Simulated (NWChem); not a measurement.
System: CH₇AlO; SMILES of its parts CO.[AlH3]

Here is an NWChem input.

```
start job
memory heap 200 mb stack 900 mb global 1100 mb
geometry units angstroms
  Al    -0.073851    -1.288287    -0.059769
  H     -0.710652    -1.130270    -1.526784
  H      1.377506    -1.962430     0.028895
  H     -1.099416    -1.430950     1.158616
  C     -0.338858     1.717751     0.013350
  O      0.563011     0.607503     0.235076
  H      0.129873     2.640154     0.365208
  H     -1.226337     1.502569     0.608175
  H     -0.608026     1.791461    -1.044065
  H      1.406463     0.756785    -0.223613
end
basis spherical
  Al library 3-21g
  H library 3-21g
  C library 3-21g
  O library 3-21g
end
dft
  xc b3lyp
  iterations 150
end
driver
  maxiter 120
end
task dft optimize
task dft freq
```

Output (shortened):

```
             Northwest Computational Chemistry Package (NWChem) 7.3.0
             --------------------------------------------------------

 C1  symmetry detected

                             Geometry "geometry" -> ""
                             -------------------------

 Output coordinates in angstroms (scale by  1.889725989 to convert to a.u.)

  No.       Tag          Charge          X              Y              Z
 ---- ---------------- ---------- -------------- -------------- --------------
    1 Al                  13.0000    -0.10740003    -1.30689967     0.00383707
    2 H                    1.0000    -1.01493937    -1.21077343    -1.31894409
    3 H                    1.0000     1.33502155    -1.98669203    -0.15762362
    4 H                    1.0000    -0.87902132    -1.38705330     1.40196949
    5 C                    6.0000    -0.35846410     1.70118765    -0.01089591
    6 O                    8.0000     0.57109659     0.59567992     0.08371030
    7 H                    1.0000     0.16766750     2.63517443     0.20169367
    8 H                    1.0000    -1.11448583     1.51943648     0.75273796
    9 H                    1.0000    -0.82626077     1.72897417    -0.99902811
   10 H                    1.0000     1.31023055     0.71806414    -0.53499406

 Effective nuclear repulsion energy (a.u.)     112.0257760501

                                Z-matrix (autoz)
                                --------

 Units are Angstrom for bonds and degrees for angles

[...]

      ----------------------
      Optimization converged
      ----------------------

  Step       Energy      Delta E   Gmax     Grms     Xrms     Xmax
  ---- ---------------- -------- -------- -------- -------- --------
@   25    -357.99854198 -1.3D-07  0.00004  0.00001  0.00056  0.00117
                                     ok       ok       ok       ok

                                Z-matrix (autoz)
                                --------

 Units are Angstrom for bonds and degrees for angles

[...]

 Rotational Constants
 --------------------
 A=   0.881897 cm-1  (  1.268825 K)
 B=   0.147624 cm-1  (  0.212394 K)
 C=   0.137678 cm-1  (  0.198084 K)

 Temperature                      =   298.15K
 frequency scaling parameter      =   1.0000

 Zero-Point correction to Energy  =   46.177 kcal/mol  (  0.073587 au)
 Thermal correction to Energy     =   50.174 kcal/mol  (  0.079957 au)
 Thermal correction to Enthalpy   =   50.766 kcal/mol  (  0.080900 au)

 Total Entropy                    =   76.701 cal/mol-K
   - Translational                =   38.277 cal/mol-K (mol. weight =  62.0312)
   - Rotational                   =   24.002 cal/mol-K (symmetry #  =        1)
   - Vibrational                  =   14.421 cal/mol-K

 Cv (constant volume heat capacity) =   20.431 cal/mol-K
   - Translational                  =    2.979 cal/mol-K
   - Rotational                     =    2.979 cal/mol-K
   - Vibrational                    =   14.472 cal/mol-K

[normal modes left out]

 ----------------------------------------------------------------------------
 Normal Eigenvalue ||           Projected Infra Red Intensities
  Mode   [cm**-1]  || [atomic units] [(debye/angs)**2] [(KM/mol)] [arbitrary]
 ------ ---------- || -------------- ----------------- ---------- -----------
    1       -0.000 ||    0.005955           0.137         5.805       0.792
    2        0.000 ||    0.000482           0.011         0.470       0.064
    3        0.000 ||    0.009507           0.219         9.268       1.265
    4        0.000 ||    0.007151           0.165         6.971       0.952
    5        0.000 ||    0.009118           0.210         8.888       1.213
    6        0.000 ||    0.001033           0.024         1.007       0.138
    7       55.505 ||    0.000086           0.002         0.084       0.012
    8       96.777 ||    0.007286           0.168         7.102       0.970
    9      199.498 ||    0.006477           0.149         6.314       0.862
   10      331.907 ||    0.101401           2.339        98.851      13.494
   11      449.256 ||    0.014615           0.337        14.248       1.945
   12      529.090 ||    0.048818           1.126        47.590       6.497
   13      564.815 ||    0.043094           0.994        42.010       5.735
   14      725.874 ||    0.346361           7.991       337.650      46.093
   15      754.476 ||    0.216499           4.995       211.054      28.811
   16      778.012 ||    0.488738          11.276       476.446      65.040
   17     1000.925 ||    0.055552           1.282        54.155       7.393
   18     1113.598 ||    0.055251           1.275        53.861       7.353
   19     1162.921 ||    0.001350           0.031         1.316       0.180
   20     1381.771 ||    0.037820           0.873        36.869       5.033
   21     1501.554 ||    0.001366           0.032         1.332       0.182
   22     1557.735 ||    0.010496           0.242        10.232       1.397
   23     1565.156 ||    0.010822           0.250        10.550       1.440
   24     1840.027 ||    0.321201           7.410       313.123      42.744
   25     1848.874 ||    0.291239           6.719       283.914      38.757
   26     1854.261 ||    0.050255           1.159        48.991       6.688
   27     3069.851 ||    0.020501           0.473        19.986       2.728
   28     3148.179 ||    0.017483           0.403        17.043       2.327
   29     3180.878 ||    0.001872           0.043         1.825       0.249
   30     3605.507 ||    0.072510           1.673        70.686       9.649
 ----------------------------------------------------------------------------
```

Level: B3LYP/3-21G. B3LYP is NWChem's, with the RPA form of VWN correlation.
